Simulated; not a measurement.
Reactions of C$_{3}$H$_{6}$SeSi (`[SiH3]C=C1C[Se]1`).

Calculated with an electronic-structure code (gas phase, PBE0-D4/def2-TZVP geometries, no zero-point term in ΔE). CCSD(T)/CBS adds triple-zeta CCSD(T) − MP2 to the extrapolated MP2 energy (def2 sets, frozen cores). This one scheme is used for every species, atoms too. Double bonds are as drawn, so ΔE can hold a change between cis and trans. DFT in def2-TZVPP. Open shells (•) are unrestricted, without spin–orbit coupling. Spin–orbit coupling would lower the free atoms: a little for C, Si; clearly for Se. For Ge, Se outer-core shells are correlated without core-valence functions, so the limit isn't a true one: a few kJ/mol of doubt a bond, and 10 to 20 or more in all where bonds break to atoms. Scalar relativity is left out up to krypton. Each species was taken in one conformer, which may not be the lowest.

```csv
reaction,ωB97M-V (kcal/mol),CCSD/CBS(def2) (kcal/mol),r2SCAN-D4 (kcal/mol),B2PLYP (kcal/mol),CCSD(T)/CBS(def2) (kcal/mol)
`[SiH3]/C=C1\C[Se]1` + `C[CH2][GeH3]` → `C[CH]([SiH3])[GeH3]` + `C=C1C[Se]1`,2.5,2.6,3.7,4.0,2.6
`[SiH3]/C=C1\C[Se]1` + H₂ → `C=C1C[Se]1` + SiH₄,-3.1,-3.6,-1.6,-3.9,-2.3
`[SiH3]/C=C1\C[Se]1` + `OBS` → `OBS[SiH3]` + `C=C1C[Se]1`,-9.6,-9.6,-9.7,-9.2,-9.7
`[SiH3]/C=C1\C[Se]1` → 3 C• + 6 H• + Se• + Si•,965.2,948.3,972.2,955.4,966.2
`[SiH3]/C=C1\C[Se]1` + `CSCO` → `CSC(O)[SiH3]` + `C=C1C[Se]1`,8.7,9.2,9.9,9.9,9.1
`[SiH3]/C=C1\C[Se]1` + `[OH][Ge][F]` → `[F][Ge][O][SiH3]` + `C=C1C[Se]1`,-20.5,-21.5,-19.3,-21.1,-20.5
`[SiH3]/C=C1\C[Se]1` → `C=C1C[Se]1` + `[SiH2]`,57.4,57.5,63.9,57.7,58.9
`[SiH3]/C=C1\C[Se]1` + `[SiH3][NH][AlH][Cl]` → `[SiH3][N]([SiH3])[AlH][Cl]` + `C=C1C[Se]1`,-11.1,-11.1,-9.8,-9.8,-11.0
`[SiH3]/C=C1\C[Se]1` + `OBOCF` → `FCOBO[SiH3]` + `C=C1C[Se]1`,-18.1,-19.0,-17.0,-18.6,-18.1
`[SiH3]/C=C1\C[Se]1` + CH₄ → `C/C=C1/C[Se]1` + SiH₄,10.3,10.1,11.4,10.5,10.6
```

Largest T1 diagnostic: 0.015, for `[OH][Ge][F]`.

Wall-clock times of runs on species here (2 to 14 atoms): PBE0-D4/def2-TZVPP single point (19 runs), 0.05 to 9.5 s each on 2 to 4 threads, plus one NVIDIA H100 GPU for 2 of the runs; PBE0-D4/def2-TZVP vibrational analysis (15 runs), 0.15 s to 3.2 min each on 2 to 4 threads, plus one NVIDIA H100 GPU for one of the runs. They ran on various AMD EPYC and Arm Neoverse processors (where recorded). Some hosts and some GPUs were shared, and the program was a development build.
